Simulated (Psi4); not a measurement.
# Vertical ionisation from total energies

System: the amido-bridged dimer Ga2(μ-NH2)2(CH3)4 (C4H16Ga2N2), singlet, at a GFN2-xTB geometry (such geometries of metal compounds can be far from the true shape). Level: M06-2X/STO-3G (Psi4). Sums are taken with unrounded values, so a last digit can differ.

Total energies at one geometry, open shells unrestricted:

| state | E (Eh) |
|---|---|
| charge +0, multiplicity 1 | -4072.71604 |
| charge +1, multiplicity 2 | -4072.60739 |

**Question.** Work out the vertical ionisation energy.

**Answer.** IP = E(+1) - E(0) = 0.10865 Eh × 27.2114 eV/Eh = 2.96 eV. All are values of this method in this basis, for the states on which the SCF converged; none is measured. STO-3G is a minimal basis, and this value is far too low for a saturated closed-shell molecule (it lies below the ionisation energy of any alkali atom), so it is no estimate of the real ionisation energy.
